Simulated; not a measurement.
Two structures of CH8N2Si, singlet, reached by relaxing down either side of one saddle point (PBE0-D4/def2-TZVP). Energies are electronic, without zero-point energy. Computed with an electronic-structure code (basis: def2-TZVPP and def2-QZVPP); correlated methods freeze the cores. Extrapolation: Hartree–Fock as exp(−7.88 √X), correlation as X^−2.97. First:

| atom | x (Å) | y (Å) | z (Å) |
| --- | --- | --- | --- |
| Si1 | -0.4922 | -0.8937 | 0.4371 |
| C2 | 1.3045 | -0.2953 | 0.7495 |
| H3 | 0.0899 | 0.6667 | -1.6133 |
| N4 | -1.3459 | 0.5520 | 0.9413 |
| N5 | -0.3358 | -0.2551 | -1.5514 |
| H6 | 2.0365 | -0.8723 | 0.1748 |
| H7 | 1.5493 | -0.4459 | 1.8058 |
| H8 | 1.4594 | 0.7704 | 0.5283 |
| H9 | -0.8886 | 1.3873 | 1.2773 |
| H10 | -2.2850 | 0.4815 | 1.2950 |
| H11 | -1.2805 | -0.1926 | -1.9140 |
| H12 | 0.1884 | -0.9031 | -2.1306 |

Second:

Si1  (-2.383, -0.592, -0.600)
C2  (1.955, 0.073, 0.614)
H3  (1.413, -0.719, 0.097)
N4  (-1.750, 0.145, 0.814)
N5  (-1.103, -0.283, -1.702)
H6  (3.027, -0.099, 0.521)
H7  (1.679, 0.070, 1.668)
H8  (1.712, 1.042, 0.175)
H9  (-0.859, 0.606, 0.923)
H10  (-2.278, 0.137, 1.671)
H11  (-0.244, 0.215, -1.525)
H12  (-1.169, -0.594, -2.657)
(Å)

(1) Which bonds change from the first to the second?

(2) Give the saddle point's structure and its height above each. (An estimate is asked for; the value comes from the calculation.)

The search had been set up for a 1,1-elimination (forming C2–H3, breaking Si1–C2, Si1–H3); from that guess it ended on this step instead.

The T1 diagnostic stays at or below 0.013.

## Answers

(1) CH₈N₂Si ([CH3][Si]([NH2])[NH3]) → SiN₂H₄ ([NH2][Si][NH2]) + CH₄; bonds formed: C2–H3; dative contacts that become bonds: Si1–N5; bonds broken: Si1–C2, H3–N5.

(2) By the calculation: 37.94 kcal/mol above the first and 53.11 kcal/mol above the second (CCSD(T) at an estimated basis limit (MP2 extrapolated from triple and quadruple zeta, plus CCSD(T) − MP2 in triple zeta)).
```
12
angstrom
Si -0.6272 -0.9886 0.2502
C 1.4094 -0.1547 0.4804
H 0.6112 -0.0135 -0.6714
N -1.5525 0.3444 0.8754
N -0.3926 -0.2125 -1.4777
H 2.1717 -0.8988 0.2388
H 1.2505 -0.1720 1.5616
H 1.8161 0.8467 0.2641
H -1.3773 1.3246 0.7061
H -2.0282 0.2137 1.7536
H -1.0072 0.5520 -1.7223
H -0.2740 -0.8412 -2.2590
```

Labels in which every atom is bracketed show which atoms are joined, not bond orders.

For scale, one of the runs: CCSD(T)/def2-TZVPP, 247 basis functions, launched by `dft run in.yaml --threads 4 --pin off --events-out ev --progress --plain --max-ram 9574MiB`. The run took 93 s on 4 CPU threads of an Arm Neoverse V2 (shared host), with 5.1 GiB of host memory at its peak.
